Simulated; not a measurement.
Species: the seaborgium ion Sg+. Configuration: [Rn] 5f14 6d3 7s2 (the NIST ground configuration). All-electron calculation, Dirac Kohn-Sham, exchange-only LDA, spin-unpolarised, spherical densities, point nucleus; open shells are shared between the two j in proportion to 2j + 1. Program: a radial shooting solver on a logarithmic mesh with Libxc functionals.

Normalised radial functions P(r) = r R(r) (large component), r in bohr:

| r | 6p1/2 | 5f5/2 | 6d3/2 |
|---|---|---|---|
| 0.002642 | 0.0638 | 0.0000 | 0.0004 |
| 0.003076 | 0.0724 | 0.0000 | 0.0006 |
| 0.003609 | 0.0829 | 0.0000 | 0.0008 |
| 0.004235 | 0.0949 | 0.0000 | 0.0012 |
| 0.004931 | 0.1078 | 0.0000 | 0.0016 |
| 0.005786 | 0.1230 | 0.0001 | 0.0024 |
| 0.006736 | 0.1389 | 0.0001 | 0.0033 |
| 0.007905 | 0.1568 | 0.0002 | 0.0048 |
| 0.009203 | 0.1744 | 0.0004 | 0.0067 |
| 0.0108 | 0.1926 | 0.0006 | 0.0096 |
| 0.01257 | 0.2082 | 0.0010 | 0.0134 |
| 0.01475 | 0.2207 | 0.0017 | 0.0190 |
| 0.01718 | 0.2261 | 0.0029 | 0.0261 |
| 0.02016 | 0.2217 | 0.0049 | 0.0361 |
| 0.02346 | 0.2041 | 0.0080 | 0.0485 |
| 0.02754 | 0.1678 | 0.0132 | 0.0649 |
| 0.03231 | 0.1107 | 0.0217 | 0.0848 |
| 0.03762 | 0.0369 | 0.0342 | 0.1064 |
| 0.04415 | -0.0572 | 0.0543 | 0.1304 |
| 0.05139 | -0.1526 | 0.0823 | 0.1517 |
| 0.06031 | -0.2429 | 0.1245 | 0.1678 |
| 0.07021 | -0.2981 | 0.1793 | 0.1716 |
| 0.08239 | -0.3004 | 0.2544 | 0.1565 |
| 0.09592 | -0.2332 | 0.3415 | 0.1190 |
| 0.1126 | -0.0884 | 0.4443 | 0.0532 |
| 0.131 | 0.0971 | 0.5414 | -0.0295 |
| 0.1538 | 0.2909 | 0.6236 | -0.1236 |
| 0.1805 | 0.4117 | 0.6589 | -0.2012 |
| 0.2101 | 0.3982 | 0.6230 | -0.2340 |
| 0.2465 | 0.2240 | 0.4907 | -0.2040 |
| 0.287 | -0.0583 | 0.2696 | -0.1087 |
| 0.3368 | -0.3776 | -0.0478 | 0.0437 |
| 0.3921 | -0.5781 | -0.3923 | 0.1992 |
| 0.4601 | -0.5726 | -0.7420 | 0.3199 |
| 0.5357 | -0.3335 | -1.0043 | 0.3490 |
| 0.6286 | 0.0954 | -1.1618 | 0.2678 |
| 0.7318 | 0.5432 | -1.1855 | 0.0963 |
| 0.8588 | 0.9151 | -1.0951 | -0.1422 |
| 0.9997 | 1.0903 | -0.9349 | -0.3752 |
| 1.173 | 1.0737 | -0.7310 | -0.5805 |
| 1.377 | 0.9024 | -0.5289 | -0.7141 |
| 1.603 | 0.6716 | -0.3620 | -0.7646 |
| 1.881 | 0.4311 | -0.2247 | -0.7436 |
| 2.19 | 0.2489 | -0.1320 | -0.6693 |
| 2.57 | 0.1208 | -0.0688 | -0.5555 |
| 2.991 | 0.0523 | -0.0335 | -0.4334 |
| 3.51 | 0.0181 | -0.0139 | -0.3082 |
| 4.087 | 0.0054 | -0.0053 | -0.2049 |
| 4.796 | 0.0012 | -0.0016 | -0.1206 |
| 5.583 | 0.0002 | -0.0004 | -0.0652 |
| 6.552 | 0.0000 | -0.0001 | -0.0299 |
| 7.627 | 0.0000 | 0.0000 | -0.0123 |
| 8.951 | 0.0000 | 0.0000 | -0.0041 |

6p1/2: eigenvalue -68.147 eV, 4 radial nodes at r = 0.0402, 0.121, 0.279, 0.609 bohr, <r> = 1.18 bohr, 90 % of the charge inside 1.69 bohr. 5f5/2: eigenvalue -38.900 eV, 1 radial node at r = 0.329 bohr, <r> = 0.854 bohr, 90 % of the charge inside 1.32 bohr. 6d3/2: eigenvalue -11.802 eV, 3 radial nodes at r = 0.124, 0.323, 0.783 bohr, <r> = 2.09 bohr, 90 % of the charge inside 3.21 bohr.

Timing: the run behind this took 0.17 s on one thread (processor not recorded).
